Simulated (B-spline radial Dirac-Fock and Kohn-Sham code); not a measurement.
Atomic rutherfordium: differential elastic cross section for electrons at 61.2 keV

Level of theory: relativistic (Dirac) partial waves in the static field of the Dirac-Fock atom with Furness-McCarthy exchange, without polarisation or absorption potentials; an atomic code on a B-spline grid.

```
θ (°)  dσ/dΩ (a₀²/sr)  Sherman function
    0             829             0.000
   10           0.687             0.001
   20          0.0771            -0.008
   30          0.0197            -0.002
   40         0.00714             0.052
   50         0.00329             0.137
   60         0.00185             0.180
   70         0.00122             0.117
   80        0.000920            -0.049
   90        0.000762            -0.256
  100        0.000678            -0.438
  110        0.000635            -0.555
  120        0.000616            -0.596
  130        0.000612            -0.571
  140        0.000615            -0.497
  150        0.000621            -0.392
  160        0.000628            -0.269
  170        0.000632            -0.137
  180        0.000634             0.000
```

The total elastic cross section is 1.43 a₀², the first transport cross section 0.0171 a₀² and the second, weighted with (3/2) sin²θ, 0.0327 a₀². The mean deflection is ⟨1 − cos θ⟩ = 0.0119, and 0.28 % of the collisions scatter beyond 90°.

On this grid of angles the cross section has a minimum near 130°.

Values without a named source are computed, but for edge energies of neutral atoms, which are taken from tables.
